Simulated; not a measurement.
Geometry optimisation, DFT PBE, scalar-relativistic, plane waves, PAW.

input.yaml

```yaml
crystal:
  lattice:
    - [5.048742, 0.0, 0.0]
    - [0.0, 5.048742, 0.0]
    - [0.0, 0.0, 16.800934]
  atoms:
    - { symbol: H, position: [0.4277868, 0.0, 0.0595205] }
    - { symbol: H, position: [0.0722132, 0.0, 0.0595205] }
    - { symbol: H, position: [0.9277868, 0.0, 0.0595205] }
    - { symbol: H, position: [0.5722132, 0.0, 0.0595205] }
    - { symbol: H, position: [0.4277868, 0.5, 0.0595205] }
    - { symbol: H, position: [0.0722132, 0.5, 0.0595205] }
    - { symbol: H, position: [0.9277868, 0.5, 0.0595205] }
    - { symbol: H, position: [0.5722132, 0.5, 0.0595205] }
    - { symbol: C, position: [0.25, 0.0, 0.0972982] }
    - { symbol: C, position: [0.75, 0.0, 0.0972982] }
    - { symbol: C, position: [0.25, 0.5, 0.0972982] }
    - { symbol: C, position: [0.75, 0.5, 0.0972982] }
    - { symbol: C, position: [0.25, 0.25, 0.1504202] }
    - { symbol: C, position: [0.75, 0.25, 0.1504202] }
    - { symbol: C, position: [0.25, 0.75, 0.1504202] }
    - { symbol: C, position: [0.75, 0.75, 0.1504202] }
    - { symbol: C, position: [0.0, 0.25, 0.2035423] }
    - { symbol: C, position: [0.5, 0.25, 0.2035423] }
    - { symbol: C, position: [0.0, 0.75, 0.2035423] }
    - { symbol: C, position: [0.5, 0.75, 0.2035423] }
    - { symbol: C, position: [0.0, 0.0, 0.2566643] }
    - { symbol: C, position: [0.5, 0.0, 0.2566643] }
    - { symbol: C, position: [0.0, 0.5, 0.2566643] }
    - { symbol: C, position: [0.5, 0.5, 0.2566643] }
    - { symbol: C, position: [0.25, 0.0969069, 0.3038343] }
    - { symbol: C, position: [0.75, 0.0969069, 0.3038343] }
    - { symbol: C, position: [0.25, 0.4030931, 0.3038343] }
    - { symbol: C, position: [0.75, 0.4030931, 0.3038343] }
    - { symbol: Cl, position: [0.75, -0.0281889, 0.404795] }
    - { symbol: Cl, position: [0.25, 0.5281889, 0.404795] }
    - { symbol: Cl, position: [0.75, 0.5281889, 0.404795] }
    - { symbol: Ge, position: [0.4958999, 0.5406686, 0.5184792], spin: 1.0 }
    - { symbol: H, position: [0.59911, 0.3108351, 0.5752617] }
    - { symbol: H, position: [0.3926898, 0.770502, 0.5752617] }
magnetization:
  spin_polarized: true
basis:
  ecutwfc: 420.0
kpoints:
  mp_grid: { grid: [2, 2, 1] }
hamiltonian:
  xc: pbe
  pseudopotentials: { kind: paw, paw: { folder: soft_1 } }
scf:
  occupations: { method: gaussian, width: 0.05 }
  lower_state_search: "off"
relax:
  f_tol: 0.03
  max_steps: 60
  adjacent_minimum: "off"
  constraints: [{ sites: [0, 1, 2, 3, 4, 5, 6, 7, 8, 9, 10, 11, 12, 13, 14, 15] }]
```

Launched with:

```bash
$ dft run input.yaml --threads 2 --pin off --max-ram 5120MiB --backend cpu --events-out ev --progress --plain --runs-dir out
```

**Question.** Where does it end, and by what steps?

**Answer.** It did not converge within its limit. Limits of this set-up: coarse k mesh, thin slab, slab without dipole correction. After 59 steps the energy has fallen by 7.340 eV; Cl30 moved furthest, 6.67 Å. Parted: C27–Cl30, Cl31–Ge32.

```
step  energy less start (eV)  largest force component (eV/Å)  accepted
   0                  0.0000                           5.016       yes
   3                 -3.7759                           1.071       yes
   6                 -5.0219                           1.318       yes
   9                 -5.7883                           0.403       yes
  12                 -6.2891                           0.229       yes
  15                 -6.7033                           0.449       yes
  18                 -7.0915                           0.279       yes
  21                 -7.1915                           0.875        no
  24                 -7.2644                           0.049       yes
  27                 -7.2717                           0.087       yes
  30                 -7.2750                           0.106       yes
  33                 -7.2761                           0.178        no
  36                 -7.2798                           0.124       yes
  39                 -7.2840                           0.087       yes
  42                 -7.2917                           0.119       yes
  45                 -7.2951                           0.106       yes
  48                 -7.3020                           0.057       yes
  51                 -7.3093                           0.066       yes
  54                 -7.3155                           0.081       yes
  57                 -7.3273                           0.126       yes
  59                 -7.3403                           0.225       yes
```

```xyz
34
Lattice="5.0487 0.0000 0.0000 0.0000 5.0487 0.0000 0.0000 0.0000 16.8009" Properties=species:S:1:pos:R:3
H 2.160 0.000 1.000
H 0.365 0.000 1.000
H 4.684 0.000 1.000
H 2.889 0.000 1.000
H 2.160 2.524 1.000
H 0.365 2.524 1.000
H 4.684 2.524 1.000
H 2.889 2.524 1.000
C 1.262 0.000 1.635
C 3.787 0.000 1.635
C 1.262 2.524 1.635
C 3.787 2.524 1.635
C 1.262 1.262 2.527
C 3.787 1.262 2.527
C 1.262 3.787 2.527
C 3.787 3.787 2.527
C -0.030 1.247 3.349
C 2.555 1.279 3.349
C -0.002 3.776 3.510
C 2.526 3.797 3.512
C -0.020 0.058 4.380
C 2.525 0.098 4.321
C -0.001 2.426 4.319
C 2.545 2.466 4.381
C 1.260 0.571 5.004
C 3.733 0.449 5.181
C 1.265 1.954 5.006
C 3.839 2.075 5.184
Cl 3.259 -0.009 6.850
Cl 1.114 3.626 13.404
Cl 4.311 2.529 6.849
Ge 3.264 2.967 12.814
H 3.248 3.031 11.239
H 3.277 1.431 13.199
```

The run took 18 min on 2 threads of Arm Neoverse V1, on a shared host, peak memory 0.97 GiB.
